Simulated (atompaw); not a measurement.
## Cr PAW (atompaw): all-electron and pseudo phase curves

| Property | Result |
| --- | --- |
| Element | Cr |
| Generator | atompaw 4.2.0.5 |
| Type | PAW |
| Functional | PBE |
| Relativity | scalar-relativistic |
| Frozen core | [Ne] |
| Valence charge | 14 |
| Reference configuration | 3s2 3p6 3d5 4s1 4p0 |
| Partial waves | 3s (bound): rc 1.45 bohr; 4s (bound): rc 1.45 bohr; 3p (bound): rc 1.30 bohr; 4p (bound, empty): rc 1.85 bohr; 3d (bound): rc 1.85 bohr; 3d channel at 3.1 Ry: rc 1.85 bohr |
| Local potential | bessel scheme, radius 1.75 bohr |
| Core correction | smooth core density matched at 1.55 bohr |
| Augmentation charge | sinc compensation charge, radius 1.35 bohr; PAW radius 1.85 bohr; waves and projectors: custom rrkj gramschmidtortho |

The phase is arctan(r·u′/u) with u = r·R(r), unwrapped; energies in Ry, scanned from -7 to 5 Ry. A pole is an energy at which the radial function vanishes at the test radius. The pseudo phase is shifted by a multiple of π to meet the all-electron one at the reference energy, and phase errors are pseudo minus all-electron; the curves can meet again beyond the range given. Levels narrower than the energy grid can be missing from the lists of poles.

```csv
channel,radius (bohr),reference energy (Ry),"poles, all-electron","poles, pseudo",unbroken range about the reference energy with phases within 0.05 rad,phase error 1 Ry above the reference energy (rad)
s,1.86,-0.29,-5.21,-5.21,the whole range,+0.000
p,1.86,-0.07,-2.98,-2.97,below 2.2,+0.002
d,1.86,-0.21,0.59,0.60,below 4.4,+0.003
```

Phases in the d channel:

```json
{"E (Ry)": "-7.00", "all-electron": "1.370", "pseudo": "1.376"}
{"E (Ry)": "-6.76", "all-electron": "1.366", "pseudo": "1.373"}
{"E (Ry)": "-6.52", "all-electron": "1.363", "pseudo": "1.369"}
{"E (Ry)": "-6.28", "all-electron": "1.359", "pseudo": "1.365"}
{"E (Ry)": "-6.04", "all-electron": "1.355", "pseudo": "1.361"}
{"E (Ry)": "-5.80", "all-electron": "1.350", "pseudo": "1.356"}
{"E (Ry)": "-5.56", "all-electron": "1.345", "pseudo": "1.352"}
{"E (Ry)": "-5.32", "all-electron": "1.340", "pseudo": "1.347"}
{"E (Ry)": "-5.08", "all-electron": "1.335", "pseudo": "1.341"}
{"E (Ry)": "-4.84", "all-electron": "1.329", "pseudo": "1.335"}
{"E (Ry)": "-4.60", "all-electron": "1.322", "pseudo": "1.329"}
{"E (Ry)": "-4.36", "all-electron": "1.315", "pseudo": "1.322"}
{"E (Ry)": "-4.12", "all-electron": "1.307", "pseudo": "1.314"}
{"E (Ry)": "-3.88", "all-electron": "1.299", "pseudo": "1.306"}
{"E (Ry)": "-3.64", "all-electron": "1.289", "pseudo": "1.296"}
{"E (Ry)": "-3.40", "all-electron": "1.279", "pseudo": "1.286"}
{"E (Ry)": "-3.16", "all-electron": "1.266", "pseudo": "1.274"}
{"E (Ry)": "-2.92", "all-electron": "1.253", "pseudo": "1.260"}
{"E (Ry)": "-2.68", "all-electron": "1.236", "pseudo": "1.244"}
{"E (Ry)": "-2.44", "all-electron": "1.217", "pseudo": "1.224"}
{"E (Ry)": "-2.20", "all-electron": "1.194", "pseudo": "1.201"}
{"E (Ry)": "-1.96", "all-electron": "1.164", "pseudo": "1.172"}
{"E (Ry)": "-1.72", "all-electron": "1.126", "pseudo": "1.134"}
{"E (Ry)": "-1.48", "all-electron": "1.073", "pseudo": "1.081"}
{"E (Ry)": "-1.24", "all-electron": "0.997", "pseudo": "1.005"}
{"E (Ry)": "-1.00", "all-electron": "0.872", "pseudo": "0.880"}
{"E (Ry)": "-0.76", "all-electron": "0.641", "pseudo": "0.649"}
{"E (Ry)": "-0.52", "all-electron": "0.155", "pseudo": "0.160"}
{"E (Ry)": "-0.28", "all-electron": "-0.609", "pseudo": "-0.609"}
{"E (Ry)": "-0.04", "all-electron": "-1.128", "pseudo": "-1.127"}
{"E (Ry)": "0.20", "all-electron": "-1.377", "pseudo": "-1.375"}
{"E (Ry)": "0.44", "all-electron": "-1.512", "pseudo": "-1.509"}
{"E (Ry)": "0.68", "all-electron": "-1.598", "pseudo": "-1.595"}
{"E (Ry)": "0.92", "all-electron": "-1.660", "pseudo": "-1.657"}
{"E (Ry)": "1.16", "all-electron": "-1.709", "pseudo": "-1.706"}
{"E (Ry)": "1.40", "all-electron": "-1.751", "pseudo": "-1.748"}
{"E (Ry)": "1.64", "all-electron": "-1.790", "pseudo": "-1.788"}
{"E (Ry)": "1.88", "all-electron": "-1.829", "pseudo": "-1.826"}
{"E (Ry)": "2.12", "all-electron": "-1.868", "pseudo": "-1.866"}
{"E (Ry)": "2.36", "all-electron": "-1.910", "pseudo": "-1.909"}
{"E (Ry)": "2.60", "all-electron": "-1.957", "pseudo": "-1.956"}
{"E (Ry)": "2.84", "all-electron": "-2.012", "pseudo": "-2.012"}
{"E (Ry)": "3.08", "all-electron": "-2.078", "pseudo": "-2.078"}
{"E (Ry)": "3.32", "all-electron": "-2.160", "pseudo": "-2.160"}
{"E (Ry)": "3.56", "all-electron": "-2.266", "pseudo": "-2.264"}
{"E (Ry)": "3.80", "all-electron": "-2.407", "pseudo": "-2.400"}
{"E (Ry)": "4.04", "all-electron": "-2.596", "pseudo": "-2.579"}
{"E (Ry)": "4.28", "all-electron": "-2.845", "pseudo": "-2.810"}
{"E (Ry)": "4.52", "all-electron": "-3.147", "pseudo": "-3.086"}
{"E (Ry)": "4.76", "all-electron": "-3.458", "pseudo": "-3.376"}
{"E (Ry)": "5.00", "all-electron": "-3.728", "pseudo": "-3.637"}
```

The atompaw run behind this needed 3 s on one thread (processor not recorded).
